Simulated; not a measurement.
Harmonic frequencies (cm⁻¹) at PBE0-D4/def2-TZVP from the program: 92, 147, 246, 347, 388, 390, 466, 572, 618, 796, 809, 868, 878, 928, 962, 1022, 1169, 1242, 1267, 1464, 2145, 2162, 2171, 2573, 2665, 3079, 3852.

Each molecule was computed in one conformer, which needn't be the lowest.

Problem. Which molecule is it?
A. `O[SiH2]C=S`
B. `CC(N)=S`
C. `B[CH](O)[GeH3]`
D. `F/C=C/[SiH3]`

Solution. C.

Wall-clock times of runs on species here: PBE0-D4/def2-TZVP vibrational analysis (4 runs), 1.7 to 2.5 min each. They ran on 2 to 4 threads of Arm Neoverse V1 or Arm Neoverse V2 (where recorded). Some shared hosts; development build.
